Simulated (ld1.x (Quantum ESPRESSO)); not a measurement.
**Pseudopotential generation for technetium (Tc): PAW, revPBE, scalar-relativistic.**

ld1.x (Quantum ESPRESSO) 7.5 was run on this input:

```
&input
   title='Tc', zed=43., rel=1, dft='REVPBE', iswitch=3,
   config='[Kr] 4d5 5s1.5 5p0',
   nld=3, rlderiv=4.40, eminld=-3.0, emaxld=5.0, deld=0.02
 /
 &inputp
   pseudotype=3, lpaw=.true., tm=.true., lloc=-1, rcloc=1.85,
   nlcc=.true., new_core_ps=.true., rcore=2.25,
   which_augfun='BG', rmatch_augfun=1.95,
   file_pseudopw='Tc.UPF', file_wfcaegen='ae.wfc', file_wfcncgen='nc.wfc', file_beta='beta', file_chi='chi', file_wfcusgen='us.wfc'
 /
6
5S  1  0   1.50   0.00  2.45  2.85  0.0
5S  1  0   0.00   0.60  2.45  2.85  0.0
5P  2  1   0.00   0.00  3.05  4.05  0.0
5P  2  1   0.00   0.10  3.05  4.05  0.0
4D  3  2   5.00   0.00  2.10  2.30  0.0
4D  3  2   0.00   1.05  2.10  2.30  0.0
 &test
   configts(1)='4d5 5s1.5 5p0'
 /
```

Command:

```bash
ld1.x < Tc.in > Tc.out
```

Resulting log (shortened: banner, matrices, multipoles, cross overlaps and the repeated all-electron block are left out):

```
Program LD1 v.7.5
     --------------------------- All-electron run ----------------------------

     Tc
     scalar relativistic calculation

     atomic number is 43.00
     dft =REVPBE   lsd =0 sic =0 latt =0  beta=0.20 tr2=1.0E-14
     Exchange-correlation= REVPBE
                           (   1   4   4   4   0   0   0)
     mesh =1231 r(mesh) = 100.86670 a.u. xmin = -7.00 dx = 0.01250
     1 Ry =  13.60569312 eV, c = 137.03599908

     n l     nl                  e(Ry)          e(Ha)          e(eV)
     1 0     1S 1( 2.00)     -1534.1612      -767.0806    -20873.3265
     2 0     2S 1( 2.00)      -219.1075      -109.5538     -2981.1099
     2 1     2P 1( 6.00)      -196.1017       -98.0508     -2668.0992
     3 0     3S 1( 2.00)       -38.3883       -19.1941      -522.2991
     3 1     3P 1( 6.00)       -30.8367       -15.4184      -419.5547
     4 0     4S 1( 2.00)        -5.6568        -2.8284       -76.9643
     4 1     4P 1( 6.00)        -3.5972        -1.7986       -48.9428
     3 2     3D 1(10.00)       -18.6257        -9.3128      -253.4150
     4 2     4D 1( 5.00)        -0.7494        -0.3747       -10.1957
     5 0     5S 1( 1.50)        -0.5903        -0.2952        -8.0319
     5 1     5P 1( 0.00)        -0.2903        -0.1452        -3.9502

     final scf error:  9.2E-15 reached in  34 iterations

     Etot =   -8571.358562 Ry,   -4285.679281 Ha, -116619.274247 eV

     Ekin =    8850.708416 Ry,    4425.354208 Ha,  120420.022627 eV
     Encl =  -20645.454305 Ry,  -10322.727153 Ha, -280895.715663 eV
     Eh   =    3480.051931 Ry,    1740.025966 Ha,   47348.518627 eV
     Exc  =    -256.664604 Ry,    -128.332302 Ha,   -3492.099839 eV

     normalization and overlap integrals

     s(1S/1S) =  1.000000  <r> =   0.0343  <r2> =    0.0016  r(max) =   0.0224
     s(2S/2S) =  1.000000  <r> =   0.1496  <r2> =    0.0264  r(max) =   0.1257
     s(2P/2P) =  1.000000  <r> =   0.1304  <r2> =    0.0208  r(max) =   0.1004
     s(3S/3S) =  1.000000  <r> =   0.4153  <r2> =    0.1975  r(max) =   0.3730
     s(3P/3P) =  1.000000  <r> =   0.4163  <r2> =    0.2016  r(max) =   0.3638
     s(4S/4S) =  1.000000  <r> =   1.0582  <r2> =    1.2686  r(max) =   0.9525
     s(4P/4P) =  1.000000  <r> =   1.1727  <r2> =    1.5758  r(max) =   1.0266
     s(3D/3D) =  1.000000  <r> =   0.3990  <r2> =    0.1910  r(max) =   0.3131
     s(4D/4D) =  1.000000  <r> =   1.6947  <r2> =    3.5068  r(max) =   1.2697
     s(5S/5S) =  1.000000  <r> =   3.1613  <r2> =   11.4025  r(max) =   2.6880
     s(5P/5P) =  1.000000  <r> =   4.2401  <r2> =   20.7808  r(max) =   3.4515

     ------------------------ End of All-electron run ------------------------

     --------------------- Generating PAW atomic setup --------------------

      Generating local potential from pseudized AE potential:
      Matching radius rcloc =   1.8500

      Local pseudo, rcloc= 1.847 Estimated cut-off energy=     7.24 Ry

      Computing core charge for nlcc:

       r > 2.26 : true rho core
      Core charge pseudized with two Bessel functions
      Integrated core pseudo-charge :   4.44
      Wfc-us  5S rcutus= 2.826  Estimated cut-off energy=     5.68 Ry
      Wfc-us  5S rcutus= 2.826  Estimated cut-off energy=     8.10 Ry
      Wfc-us  5P rcutus= 4.010  Estimated cut-off energy=     4.79 Ry
      Wfc-us  5P rcutus= 4.010  Estimated cut-off energy=     5.96 Ry
      Wfc-us  4D rcutus= 2.314  Estimated cut-off energy=    21.92 Ry
      Wfc-us  4D rcutus= 2.314  Estimated cut-off energy=    39.46 Ry

     Required augmentation: BG   radius:    1.950000
     Message from routine us2paw:
     WARNING: using Bloechl style augmentation functions is not a good idea, as analytical overlap are not implemented in pwscf: use BESSEL or GAUSS instead.
     Message from routine us2paw:
     WARNING: using Bloechl style augmentation functions is not a good idea, as analytical overlap are not implemented in pwscf: use BESSEL or GAUSS instead.
     Message from routine us2paw:
     WARNING: using Bloechl style augmentation functions is not a good idea, as analytical overlap are not implemented in pwscf: use BESSEL or GAUSS instead.
     Message from routine us2paw:
     WARNING: using Bloechl style augmentation functions is not a good idea, as analytical overlap are not implemented in pwscf: use BESSEL or GAUSS instead.
     [... 1 repeated lines left out ...]
     WARNING: using Bloechl style augmentation functions is not a good idea, as analytical overlap are not implemented in pwscf: use BESSEL or GAUSS instead.
     [... 1 repeated lines left out ...]
     WARNING: using Bloechl style augmentation functions is not a good idea, as analytical overlap are not implemented in pwscf: use BESSEL or GAUSS instead.
     [... 1 repeated lines left out ...]
     WARNING: using Bloechl style augmentation functions is not a good idea, as analytical overlap are not implemented in pwscf: use BESSEL or GAUSS instead.
     [... 1 repeated lines left out ...]
     WARNING: using Bloechl style augmentation functions is not a good idea, as analytical overlap are not implemented in pwscf: use BESSEL or GAUSS instead.
     [... 1 repeated lines left out ...]
     WARNING: using Bloechl style augmentation functions is not a good idea, as analytical overlap are not implemented in pwscf: use BESSEL or GAUSS instead.
     [... 1 repeated lines left out ...]
     WARNING: using Bloechl style augmentation functions is not a good idea, as analytical overlap are not implemented in pwscf: use BESSEL or GAUSS instead.
     [... 1 repeated lines left out ...]
     WARNING: using Bloechl style augmentation functions is not a good idea, as analytical overlap are not implemented in pwscf: use BESSEL or GAUSS instead.
     [... 1 repeated lines left out ...]
     WARNING: using Bloechl style augmentation functions is not a good idea, as analytical overlap are not implemented in pwscf: use BESSEL or GAUSS instead.
     [... 1 repeated lines left out ...]
     WARNING: using Bloechl style augmentation functions is not a good idea, as analytical overlap are not implemented in pwscf: use BESSEL or GAUSS instead.
     [... 1 repeated lines left out ...]
     WARNING: using Bloechl style augmentation functions is not a good idea, as analytical overlap are not implemented in pwscf: use BESSEL or GAUSS instead.
     [... 1 repeated lines left out ...]
     WARNING: using Bloechl style augmentation functions is not a good idea, as analytical overlap are not implemented in pwscf: use BESSEL or GAUSS instead.
     [... 1 repeated lines left out ...]
     WARNING: using Bloechl style augmentation functions is not a good idea, as analytical overlap are not implemented in pwscf: use BESSEL or GAUSS instead.
     [... 1 repeated lines left out ...]
     WARNING: using Bloechl style augmentation functions is not a good idea, as analytical overlap are not implemented in pwscf: use BESSEL or GAUSS instead.
     [... 1 repeated lines left out ...]
     WARNING: using Bloechl style augmentation functions is not a good idea, as analytical overlap are not implemented in pwscf: use BESSEL or GAUSS instead.
     [... 1 repeated lines left out ...]
     WARNING: using Bloechl style augmentation functions is not a good idea, as analytical overlap are not implemented in pwscf: use BESSEL or GAUSS instead.
     [... 1 repeated lines left out ...]
     WARNING: using Bloechl style augmentation functions is not a good idea, as analytical overlap are not implemented in pwscf: use BESSEL or GAUSS instead.
     [... 1 repeated lines left out ...]
     WARNING: using Bloechl style augmentation functions is not a good idea, as analytical overlap are not implemented in pwscf: use BESSEL or GAUSS instead.
     [... 1 repeated lines left out ...]
     WARNING: using Bloechl style augmentation functions is not a good idea, as analytical overlap are not implemented in pwscf: use BESSEL or GAUSS instead.
     [... 1 repeated lines left out ...]
     WARNING: using Bloechl style augmentation functions is not a good idea, as analytical overlap are not implemented in pwscf: use BESSEL or GAUSS instead.
     [... 1 repeated lines left out ...]
     WARNING: using Bloechl style augmentation functions is not a good idea, as analytical overlap are not implemented in pwscf: use BESSEL or GAUSS instead.
     [... 1 repeated lines left out ...]
     WARNING: using Bloechl style augmentation functions is not a good idea, as analytical overlap are not implemented in pwscf: use BESSEL or GAUSS instead.
     [... 1 repeated lines left out ...]
     WARNING: using Bloechl style augmentation functions is not a good idea, as analytical overlap are not implemented in pwscf: use BESSEL or GAUSS instead.
     Gaussians generated with zeta:     8.137122

     Estimated PAW energy = -271.803360 Ryd

     ------------------- End of pseudopotential generation -------------------

     Computing logarithmic derivative in   4.40425
     Computing logarithmic derivative in   4.40425
     Computing the partial wave expansion
     R is outside the sphere for l=    0 j= 0.00
     R is outside the sphere for l=    0 j= 0.00
     R is outside the sphere for l=    1 j= 0.00
     R is outside the sphere for l=    1 j= 0.00
     R is outside the sphere for l=    2 j= 0.00
     R is outside the sphere for l=    2 j= 0.00

     ---------------------- Testing the pseudopotential ----------------------

     Tc
     scalar relativistic calculation

     atomic number is 43.00   valence charge is  7.00
     dft = SLA  PW   REVX PBC   lsd =0 sic =0 latt =0  beta=0.20 tr2=1.0E-14
     mesh =1231 r(mesh) = 100.86670 xmin = -7.00 dx = 0.01250

     n l     nl             e AE (Ry)        e PS (Ry)    De AE-PS (Ry)
     3 2     4D   1( 5.00)       -0.74937       -0.74937        0.00000
     1 0     5S   1( 1.50)       -0.59033       -0.59034        0.00000
     2 1     5P   1( 0.00)       -0.29034       -0.29034        0.00000

     eps = 4.6E-18  iter =  4

     Etot =   -8571.358562 Ry,   -4285.679281 Ha, -116619.274247 eV
     Etotps =  -271.803365 Ry,    -135.901683 Ha,   -3698.073175 eV

     Ekin =      55.985023 Ry,      27.992511 Ha,     761.715040 eV
     Encl =     -90.414553 Ry,     -45.207277 Ha,   -1230.152668 eV
     Ehrt =      19.290766 Ry,       9.645383 Ha,     262.464238 eV
     Ecxc =    -256.664600 Ry,    -128.332300 Ha,   -3492.099785 eV
     (Ecc =      -4.310634 Ry,      -2.155317 Ha,     -58.649162 eV)

     ---------------------- End of pseudopotential test ----------------------
```

Note: ghost state, extra bound levels that the all-electron valence spectrum of the same l lacks: s at -50.4 eV (d not tested). A true bound ghost makes a file unfit for plane-wave use. Its overlap operator is not positive definite in a basis up to 400 Ry (lowest eigenvalue d -0.01), so the file is unfit for use: the generalised eigenproblem breaks down once the basis is large enough, and its test numbers describe a broken file.

Generation and configuration tests took about 4.8 s on one core of a shared server CPU.

Transferability test of the new file with ld1.x, input:

```
&input
   title='Tc', zed=43., rel=1, dft='REVPBE', iswitch=2,
   config='[Kr] 4d5 5s1.5 5p0'
 /
 &test
   file_pseudo='Tc.UPF', nconf=8,
   configts(1)='4d5 5s1.5 5p0',
   configts(2)='4d5 5s2 5p0',
   configts(3)='4d5 5s1 5p0',
   configts(4)='4d5 5s0 5p0',
   configts(5)='4d5 5s1 5p1',
   configts(6)='4d4 5s2 5p1',
   configts(7)='4d4 5s2 5p0',
   configts(8)='4d5.5 5s1.5 5p0'
 /
```

```bash
ld1.x < Tc.test.in > Tc.test.out
```

Pseudopotential blocks of its output, shortened (energy terms left out; the distinct warnings before each block abridged to one line each):

```
     ---------------------- Testing the pseudopotential ----------------------

     n l     nl             e AE (Ry)        e PS (Ry)    De AE-PS (Ry)
     3 2     4D   1( 5.00)       -0.74937       -0.74937        0.00000
     1 0     5S   1( 1.50)       -0.59033       -0.59034        0.00000
     2 1     5P   1( 0.00)       -0.29034       -0.29034        0.00000

     eps = 4.6E-18  iter =  4

     Etot =   -8571.358562 Ry,   -4285.679281 Ha, -116619.274247 eV
     Etotps =  -271.803365 Ry,    -135.901683 Ha,   -3698.073175 eV

     ---------------------- End of pseudopotential test ----------------------

          ---------------------- Testing the pseudopotential ----------------------

     n l     nl             e AE (Ry)        e PS (Ry)    De AE-PS (Ry)
     3 2     4D   1( 5.00)       -0.48692       -0.48764        0.00073
     1 0     5S   1( 2.00)       -0.36566       -0.36562       -0.00004
     2 1     5P   1( 0.00)       -0.10008       -0.10043        0.00035

     eps = 1.2E-15  iter = 12

     Etot =   -8571.596895 Ry,   -4285.798448 Ha, -116622.516930 eV
     Etotps =  -272.041738 Ry,    -136.020869 Ha,   -3701.316411 eV
     dEtot_ae =      -0.238333 Ry
     dEtot_ps =      -0.238373 Ry,   Delta E=       0.000041 Ry

     ---------------------- End of pseudopotential test ----------------------

          ---------------------- Testing the pseudopotential ----------------------

     n l     nl             e AE (Ry)        e PS (Ry)    De AE-PS (Ry)
     3 2     4D   1( 5.00)       -1.03179       -1.03132       -0.00047
     1 0     5S   1( 1.00)       -0.82844       -0.82813       -0.00032
     2 1     5P   1( 0.00)       -0.49830       -0.49775       -0.00055

     eps = 7.5E-15  iter = 10

     Etot =   -8571.004436 Ry,   -4285.502218 Ha, -116614.456106 eV
     Etotps =  -271.449236 Ry,    -135.724618 Ha,   -3693.255004 eV
     dEtot_ae =       0.354127 Ry
     dEtot_ps =       0.354129 Ry,   Delta E=      -0.000002 Ry

     ---------------------- End of pseudopotential test ----------------------

          Warning: n=2, l=1 expected 0 nodes, found 1
     ---------------------- Testing the pseudopotential ----------------------

     n l     nl             e AE (Ry)        e PS (Ry)    De AE-PS (Ry)
     3 2     4D   1( 5.00)       -1.64783       -1.64956        0.00173
     1 0     5S   1( 0.00)       -1.34205       -1.33754       -0.00450
     2 1     5P   1( 0.00)       -0.95743       -1.05802        0.10058  !

     eps = 6.6E-15  iter = 11

     Etot =   -8569.923859 Ry,   -4284.961929 Ha, -116599.754112 eV
     Etotps =  -270.370292 Ry,    -135.185146 Ha,   -3678.575220 eV
     dEtot_ae =       1.434703 Ry
     dEtot_ps =       1.433073 Ry,   Delta E=       0.001630 Ry

     ---------------------- End of pseudopotential test ----------------------

          ---------------------- Testing the pseudopotential ----------------------

     n l     nl             e AE (Ry)        e PS (Ry)    De AE-PS (Ry)
     3 2     4D   1( 5.00)       -0.58865       -0.58687       -0.00178
     1 0     5S   1( 1.00)       -0.43298       -0.43347        0.00049
     2 1     5P   1( 1.00)       -0.15024       -0.15080        0.00056

     eps = 7.3E-15  iter = 19

     Etot =   -8571.322296 Ry,   -4285.661148 Ha, -116618.780822 eV
     Etotps =  -271.767300 Ry,    -135.883650 Ha,   -3697.582484 eV
     dEtot_ae =       0.036266 Ry
     dEtot_ps =       0.036065 Ry,   Delta E=       0.000201 Ry

     ---------------------- End of pseudopotential test ----------------------

          BEWARE! Errors in PS-KS equations
     Warning: n=3, l=2 expected 0 nodes, found 1
     ---------------------- Testing the pseudopotential ----------------------

     n l     nl             e AE (Ry)        e PS (Ry)    De AE-PS (Ry)
     3 2     4D   1( 4.00)       -0.76902       -1.26487        0.49584  !
     1 0     5S   1( 2.00)       -0.49817       -0.92398        0.42582  !
     2 1     5P   1( 1.00)       -0.18161       -0.18161        0.00000

     eps = 4.9E-15  iter = 24

     Etot =   -8571.110241 Ry,   -4285.555120 Ha, -116615.895659 eV
     Etotps =  -271.360987 Ry,    -135.680494 Ha,   -3692.054320 eV
     dEtot_ae =       0.248322 Ry
     dEtot_ps =       0.442378 Ry,   Delta E=      -0.194056 Ry

     ---------------------- End of pseudopotential test ----------------------

          ---------------------- Testing the pseudopotential ----------------------

     n l     nl             e AE (Ry)        e PS (Ry)    De AE-PS (Ry)
     3 2     4D   1( 4.00)       -1.24392       -1.26487        0.02095  !
     1 0     5S   1( 2.00)       -0.92422       -0.92398       -0.00023
     2 1     5P   1( 0.00)       -0.56247       -0.56247        0.00000

     eps = 1.2E-15  iter = 16

     Etot =   -8570.743898 Ry,   -4285.371949 Ha, -116610.911306 eV
     Etotps =  -271.179380 Ry,    -135.589690 Ha,   -3689.583419 eV
     dEtot_ae =       0.614665 Ry
     dEtot_ps =       0.623986 Ry,   Delta E=      -0.009321 Ry

     ---------------------- End of pseudopotential test ----------------------

          ---------------------- Testing the pseudopotential ----------------------

     n l     nl             e AE (Ry)        e PS (Ry)    De AE-PS (Ry)
     3 2     4D   1( 5.50)       -0.40243       -0.39825       -0.00418
     1 0     5S   1( 1.50)       -0.33186       -0.33279        0.00093
     2 1     5P   1( 0.00)       -0.08401       -0.08502        0.00101

     eps = 4.7E-15  iter = 11

     Etot =   -8571.644722 Ry,   -4285.822361 Ha, -116623.167648 eV
     Etotps =  -272.088275 Ry,    -136.044138 Ha,   -3701.949579 eV
     dEtot_ae =      -0.286160 Ry
     dEtot_ps =      -0.284910 Ry,   Delta E=      -0.001249 Ry

     ---------------------- End of pseudopotential test ----------------------
```
